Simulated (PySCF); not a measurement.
Geometry (Å), X unknown:
```tsv
atom	x	y	z
X1	0.50	0.00	0.36
S2	0.37	0.02	2.50
S3	2.50	-0.01	-0.38
N4	-0.38	1.58	-0.31
H5	-0.12	2.04	-1.18
H6	-1.12	2.07	0.17
N7	-0.37	-1.61	-0.27
H8	-1.12	-2.08	0.21
H9	-0.12	-2.09	-1.14
```

Total charge 0, multiplicity 1, PBE0-D3(BJ)/def2-SVP geometry.

GIAO shieldings of the other atoms, PBE0, x2c-TZVPall-2c with free s on X and pcSseg-1 elsewhere, two-component X2C with screened spin–orbit coupling, gas phase (PySCF).

```json
{"atoms": "S2/S3", "spin-free (ppm)": "-565.5", "with spin–orbit (ppm)": "-539.6"}
{"atoms": "N4/N7", "spin-free (ppm)": "126.0", "with spin–orbit (ppm)": "106.5"}
{"atoms": "H5/H6/H8/H9", "spin-free (ppm)": "26.01", "with spin–orbit (ppm)": "26.16"}
```

The difference holds spin–orbit coupling and the nuclei's own spin-dependent field terms, which count from fluorine on.

Problem. What is X, and roughly what is its own shielding with spin–orbit coupling?

Solution. X is tungsten (W); σ = 1521 ppm at X1. The compound is `[NH2][W]([NH2])(=[S])=[S]`, H4N2S2W.

Run times: of two timed runs behind this (inputs of 9 atoms), the shorter took 2 min of wall time and the longer 8.3 min, on one thread of Arm Neoverse V1. The hosts were shared with other jobs.
